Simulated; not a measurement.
Values are calculated unless marked as measured or tabulated.
Rf10+, 94 electrons, occupied as [Rn] 5f8.

Level of theory: scalar-relativistic Kohn-Sham, PBE, spin-unpolarised, spherical densities, point nucleus (a radial shooting solver on a logarithmic mesh with Libxc functionals).

Energy parts (hartree):
total: -38495.9013
kinetic: 48585.5796
electron-nucleus: -99882.9995
Hartree: 13387.2766
exchange-correlation: -585.7580

Orbitals (lengths in bohr, moments of r in powers of bohr; r(max) is where P^2 peaks):
orbital  occ.  eigenvalue (hartree)       <r^4>    r(max)
1s          2             -5824.755   9.732e-08  0.006308
2s          2             -1150.084  0.00001247   0.03932
2p          6             -903.7960  0.00001338   0.03521
3s          2             -306.3994   0.0004404    0.1126
3p          6             -239.9652   0.0005949    0.1191
3d         10             -193.8904   0.0004698   0.09805
4s          2             -88.45809    0.008396    0.2497
4p          6             -66.91286     0.01272    0.2739
4d         10             -49.34623     0.01551    0.2763
4f         14             -32.06843     0.01499    0.2348
5s          2             -26.02900      0.1283    0.5032
5p          6             -18.97582      0.2197    0.5674
5d         10             -12.72809      0.3798    0.6261
6s          2              -8.65995       2.041     1.001
5f          8              -6.84516      0.9463    0.7101
6p          6              -6.60240       3.949     1.173
6d          0              -4.71948       8.718     1.408
7s          0              -4.11667       23.57     1.933

The highest occupied level is 6p at -179.66 eV. Summed over all electrons, <r^2> = 30.22 bohr^2, which gives a Langevin (diamagnetic) susceptibility term of -23.9 x 10^-6 cm^3/mol. For comparison, the ionisation energy in NIST's Atomic Spectra Database is 193 eV (theoretical). In exact Kohn-Sham theory the highest level is minus the ionisation energy, but local and semilocal functionals leave it too shallow, through self-interaction and a potential that decays too fast; potentials with the right tail come closer. The density falls to 0.001 e/bohr^3 at r = 2.55 bohr.

Beside tabulated values, note that spin-unpolarised runs miss the spin-polarisation part of the exchange energy of open shells, and scalar-relativistic runs lack spin-orbit coupling.

Cost: the run behind this took 0.21 s (wall time) on one thread (processor not recorded).
